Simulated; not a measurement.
`[NH2][Sn]([NH2])([NH2])[NH2]` + `C[SiH2]C(F)Cl` → `[NH2][Sn]([NH2])([NH2])[Cl]` + `C[SiH2]C(N)F`  (redistribution)

Program: an electronic-structure code. Geometries: PBE0-D4/def2-TZVP. ΔE: electronic, gas phase. CBS: MP2 limit from def2 TZ/QZ plus the TZ coupled-cluster correction, frozen cores. DFT in def2-TZVPP. Elements past krypton have def2 core potentials. For Sn outer-core shells are correlated without core-valence functions, which leaves a few kJ/mol of doubt a bond. Each species was taken in one conformer, which may not be the lowest.

Problem. Is it downhill or uphill in electronic energy at CCSD(T)/CBS, and by how much? (Estimate.)

Solution. The calculation gave: Downhill: ΔE = -114.3 kJ/mol.

Problem. What do these levels give: B2PLYP, PBE, HF/def2-TZVPP, SCS-MP2/def2-TZVPP, SCS-MP2/def2-QZVPP, CCSD/CBS(def2)? (Estimate.)

Solution. The calculation gave: B2PLYP -119.2, PBE -121.2, HF/def2-TZVPP -133.0, SCS-MP2/def2-TZVPP -110.8, SCS-MP2/def2-QZVPP -112.4, CCSD/CBS(def2) -117.1 kJ/mol.

Largest T1 diagnostic among the species: 0.012.

From PBE to PBE0 (25 % exact exchange), in def2-TZVPP and without D4, ΔE moves by −3.8 kJ/mol. In def2-TZVPP, CCSD(T) changes the Hartree–Fock value by +21.3 kJ/mol (the triples alone add +2.9 kJ/mol) and MP2 changes it by +21.8 kJ/mol.

Wall times of runs on species here: CCSD(T)/def2-TZVPP single point (4 runs), 14 s to 4.2 min each. They ran on 2 to 8 threads of various AMD EPYC and Arm Neoverse processors, plus one NVIDIA H100 GPU for one of the runs. Shared hosts and GPUs; development build.
